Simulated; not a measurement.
Pu0.6+, 93.4 electrons, occupied as [Rn] 5f6 7s1.4 (fractional occupations, a model configuration).

Calculated with a radial shooting solver on a logarithmic mesh with Libxc functionals: Dirac Kohn-Sham, LDA (Slater exchange, Perdew-Wang correlation), spin-unpolarised, spherical densities, point nucleus; open shells fill j = l - 1/2 first.

Energy parts (Ry):
part                        energy
total                  -59354.5038
kinetic                 73737.2769
electron-nucleus      -154189.9942
Hartree                 22065.3381
exchange-correlation     -967.1246

Orbitals (lengths in bohr, moments of r in powers of bohr; <r^-3> diverges for s and p1/2; r(90%) holds 90 % of the orbital's charge):
orbital  occ.  eigenvalue (Ry)  r(90%)  <r^-3>
1s1/2       2        -8968.025  0.0245       -
2s1/2       2        -1688.701  0.0866       -
2p1/2       2        -1629.397  0.0749       -
2p3/2       4        -1316.244  0.0889   38190
3s1/2       2        -429.2243   0.211       -
3p1/2       2        -402.3007   0.203       -
3p3/2       4        -329.7392   0.229    9558
3d3/2       4        -287.5006   0.204    1706
3d5/2       6        -272.9578   0.211    1296
4s1/2       2        -110.7189   0.443       -
4p1/2       2        -98.53106   0.445       -
4p3/2       4        -79.38769   0.497    2551
4d3/2       4        -60.10018   0.504   429.5
4d5/2       6        -56.60608   0.519   317.2
4f5/2       6        -31.20300   0.523   79.39
4f7/2       8        -30.27530   0.531   74.08
5s1/2       2        -24.89293   0.903       -
5p1/2       2        -20.07868   0.945       -
5p3/2       4        -15.40240    1.06   620.1
5d3/2       4         -8.38525    1.21   86.84
5d5/2       6         -7.69232    1.25   63.06
5f5/2       6         -0.42807    2.36   6.725
5f7/2       0         -0.35459    2.50   5.979
6s1/2       2         -3.84452    2.02       -
6p1/2       2         -2.46264    2.31       -
6p3/2       4         -1.73540    2.71   90.59
7s1/2     1.4         -0.51775    5.62       -

The highest occupied level is 5f5/2 at -5.824 eV. Summed over all electrons, <r^2> = 82.12 bohr^2, which gives a Langevin (diamagnetic) susceptibility term of -65 x 10^-6 cm^3/mol. The density falls to 0.001 e/bohr^3 at r = 4.85 bohr.

Cost: the calculation behind this took 0.32 s of wall time on one thread (processor not recorded).
